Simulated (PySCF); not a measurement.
C₄H₁₁In, triplet, geometry from GFN2-xTB (such geometries of metal compounds can be far from the true shape) (a higher spin typed on purpose: for a closed-shell molecule this is an excited state) (all electrons, no relativity).

PySCF was given this input:
```python
from pyscf import gto, scf, dft

mol = gto.M(
    atom='''
In    0.250181    0.373080    0.582218
C     1.323347    0.926863   -1.552244
H     2.089061    0.225909   -1.858882
H     1.736971    1.917109   -1.389137
H     0.499351    0.959682   -2.256087
C    -2.076239    0.889574    0.604701
H    -2.645887    0.044082    0.983008
H    -2.348772    1.093043   -0.428519
H    -2.269394    1.766881    1.216920
C     0.268939   -2.040507   -0.545519
C    -0.763179   -2.016036   -1.612128
H    -0.014231   -2.551369    0.368197
H     1.285092   -2.230657   -0.860774
H    -0.424445   -1.443784   -2.473114
H    -1.695807   -1.587840   -1.242239
H    -0.988025   -3.033340   -1.956896
''',
    basis='sto-3g',
    charge=0,
    spin=2,
    verbose=4,
)

mf = dft.UKS(mol)
mf.xc = 'scan'
mf.kernel()
```

What does this run give for the Mulliken (on the basis functions themselves) charges in atom order, <S^2>?


The Mulliken (on the basis functions themselves) charges in atom order comes out as In1 0.40, C2 -0.34, H3 0.06, H4 0.06, H5 0.06, C6 -0.37, H7 0.04, H8 0.04, H9 0.05, C10 -0.18, C11 -0.24, H12 0.08, H13 0.08, H14 0.09, H15 0.09, H16 0.09 and the <S^2> is 2.012.

These values belong to the state on which the SCF converged, which isn't shown to be the lowest.

Roughly what does it cost on one core?

roughly 24 core-seconds.
